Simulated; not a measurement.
Consider the substitution at a C–O bond: `C[O][Ti]([SH])([Cl])[Cl]` + `CC[SeH]` → `CC[Se]C` + `[OH][Ti]([SH])([Cl])[Cl]`.

Isolated molecules relaxed with PBE0-D4/def2-TZVP; ΔE leaves out vibrations. CCSD(T)/CBS adds triple-zeta CCSD(T) − MP2 to the extrapolated MP2 energy (def2 sets, frozen cores). Functionals use def2-TZVPP. For Se, Ti outer-core shells are correlated without core-valence functions, which leaves a few kJ/mol of doubt a bond. Scalar relativity is left out up to krypton. Each species was taken in one conformer, which may not be the lowest.

Question: Is it downhill or uphill in electronic energy at CCSD(T)/CBS, and by how much? (Estimate.)

Answer: Computed: Downhill: ΔE = -7.0 kcal/mol.

Question: What do these levels give: PBE-D4, ωB97M-V, PBE, SCS-MP2/def2-TZVPP, HF/def2-QZVPP, MP2/CBS(def2)? (Best estimate.)

Answer: The calculation gave: PBE-D4 -6.3, ωB97M-V -7.3, PBE -6.2, SCS-MP2/def2-TZVPP -6.2, HF/def2-QZVPP -4.4, MP2/CBS(def2) -8.1 kcal/mol.

Largest T1 diagnostic among the species: 0.026, so the coupled-cluster value is less sure than usual.

In def2-TZVPP, CCSD(T) changes the Hartree–Fock value by −1.7 kcal/mol (the triples alone add +0.2 kcal/mol) and MP2 changes it by −2.7 kcal/mol.

Wall times of runs on species here: CCSD(T)/def2-TZVPP single point (4 runs), 17 s to 4.1 min each. They ran on 2 to 4 threads of various AMD EPYC and Arm Neoverse processors (where recorded), plus one NVIDIA H100 GPU for one of the runs. Some shared hosts and GPUs; development build.
